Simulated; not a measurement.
PBE against B3LYP (VWN5) for Ga(Me)Cl (SMILES [CH3][Ga][Cl]), multiplicity 2. Each level is taken at its own relaxed geometries (where no basis is named, def2-TZVP; DFT functionals carry a dispersion term only where D3 is named).

The structure compared is the lowest at B3LYP (VWN5) among those that both levels reach and that pass the checks made (modes over 15 cm⁻¹, clear bonding, no singlet with degenerate open orbitals and, where defined, T1 under 0.022 for singlets or 0.03 for open shells and <S²> within 0.1 of the pure value). Its geometry at B3LYP (VWN5):

```xyz
6

Ga     0.9010    -0.5753     0.9313
C     -0.0224     0.5837    -0.4628
H     -0.9469     0.9463    -0.0114
H     -0.2507    -0.0625    -1.3114
H      0.6128     1.4124    -0.7655
Cl    -0.2937    -2.3045     1.6199
```
Charge 0, spin multiplicity 2.

```json
[
 {"quantity": "Cs saddle (mode on H atoms) above the Cs minimum (kcal/mol)", "PBE": "0.1", "B3LYP (VWN5)": "0.2", "PBE − B3LYP (VWN5)": "0.0"},
 {"quantity": "mean Cl–Ga bond (Å)", "PBE": "2.207", "B3LYP (VWN5)": "2.212", "PBE − B3LYP (VWN5)": "-0.005"},
 {"quantity": "mean C–Ga bond (Å)", "PBE": "2.027", "B3LYP (VWN5)": "2.035", "PBE − B3LYP (VWN5)": "-0.007"},
 {"quantity": "mean C–H bond (Å)", "PBE": "1.097", "B3LYP (VWN5)": "1.090", "PBE − B3LYP (VWN5)": "+0.008"},
 {"quantity": "highest mode (cm⁻¹)", "PBE": "3107", "B3LYP (VWN5)": "3156", "PBE − B3LYP (VWN5)": "-49"},
 {"quantity": "harmonic zero-point energy (kcal/mol)", "PBE": "21.92", "B3LYP (VWN5)": "22.44", "PBE − B3LYP (VWN5)": "-0.52"}
]
```

Energy differences are electronic, without zero-point terms. The ab initio and DFT runs are unrestricted. Only some starts were tried; other isomers or loose complexes may lie lower. Modes are matched by rank, not by symmetry. 

B3LYP (VWN5) is itself an approximate functional, so these are differences between two approximations. Differences are taken before rounding.
Like structures have the same bonds, angles within 12° and torsions within 30°; open shells and d-metal species must also agree within 0.045 Å and 12 % in the top mode, and such a diatomic may not be both longer by over 0.015 Å and stiffer by over 3 % at one level, to screen out the grossest mismatches of electronic state.
Bonds are judged by distance (1.2 times the sum of covalent radii, 1.32 for bridging hydrogen, 1.5 where pieces are held stiffly; atoms across a flat four-ring of two O, N, S or halogen bridges, and doubly bridged s-block atoms, are not joined).
